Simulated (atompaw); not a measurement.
# What the settings do to the PAW (atompaw) potential of chromium (Cr)

Base potential:

Cr, PAW, made with atompaw 4.2.0.5 (PBE, scalar-relativistic). Core [Ar], reference 3d5 4s0 4p0 (charge +1). Waves: 4s (bound, empty): rc 2.80 bohr; 4s channel at 0.75 Ry: rc 2.80 bohr; 4p (bound, empty): rc 2.80 bohr; 4p channel at 0.05 Ry: rc 2.65 bohr; 3d (bound): rc 1.85 bohr; 3d channel at 2.4 Ry: rc 1.85 bohr. Local part: troulliermartins scheme with l = 3 at 0 Ry, radius 2.25 bohr. Core correction: smooth core density matched at 2.70 bohr. Augmentation charge: sinc compensation charge, radius 2.20 bohr; PAW radius 2.80 bohr; waves and projectors: custom rrkj gramschmidtortho.

All-electron outer shells of the reference configuration (PBE, scalar-relativistic, ld1.x):

```
shell  level (eV)  outermost node (bohr)  outermost maximum (bohr)
   3p      -52.47                   0.33                      0.80
   4s       -9.95                   1.12                      2.58
   3d       -9.88                      –                      0.85
   4p       -6.00                   1.24                      3.27
```

Cutoffs, loose and tight: the cutoffs (Ry, on a coarse ladder) from which the occupation-weighted sum of valence levels, in a spherical-Bessel basis at the reference potential, stays within 10 and 1 mRy of its value at 400 Ry. They see the waves, projectors and local potential, not the compensation charge or the core. A dash means not determined.

```tsv
change	outcome	cutoff, loose	cutoff, tight	bound ghosts
base	generated	30 Ry	45 Ry	none
local potential bessel scheme, radius 2.25 bohr	generated	30 Ry	45 Ry	none
core correction smooth core density matched at 1.60 bohr	generated	30 Ry	45 Ry	none
wave 4p channel at 0.05 Ry: rc 2.65 bohr becomes 4p channel at -0.19 Ry: rc 2.65 bohr	generated	30 Ry	45 Ry	none
functional LDA (PW92)	generated	30 Ry	45 Ry	none
augmentation besselshape compensation charge, radius 2.20 bohr; PAW radius 2.80 bohr; waves and projectors: custom rrkj gramschmidtortho	generated	30 Ry	45 Ry	none
wave 4s channel at 0.75 Ry: rc 2.80 bohr becomes 4s channel at 0.75 Ry: rc 1.56 bohr	failed: atompaw: The overlap operator has at least one negative eigenvalue!	–	–	–
augmentation sinc compensation charge, radius 2.20 bohr; PAW radius 2.80 bohr; waves and projectors: custom polynom gramschmidtortho	failed: atompaw: The overlap operator has at least one negative eigenvalue!	–	–	–
```

Task: What comes out with this change to the base: all radii scaled by about 1.29 (s 3.62, p 3.62, d 2.40 bohr); local potential troulliermartins scheme with l = 3 at 0 Ry, radius 2.90 bohr; augmentation sinc compensation charge, radius 2.84 bohr; PAW radius 3.62 bohr; waves and projectors: custom rrkj gramschmidtortho; core correction smooth core density matched at 3.50 bohr?

Result: outcome: generated; cutoff, loose: 18 Ry; cutoff, tight: 25 Ry; bound ghosts: none.

Task: What comes out with this change to the base: waves 4s (bound); 4s channel at 0.75 Ry; 4p (bound); 4p channel at 0.05 Ry; 3d (bound); 3d channel at 2.4 Ry; augmentation sinc compensation charge, radius 2.20 bohr; PAW radius 2.80 bohr; waves and projectors: bloechl?

Result: outcome: failed: atompaw: terminating projector 1000. Cause: the iteration for the Blöchl projector did not settle.

Cost: 10 timed runs behind this (3 unconverged or failed) lasted 1.5 to 1.7 s of wall time each (median 1.7 s), on one thread (processor not recorded).
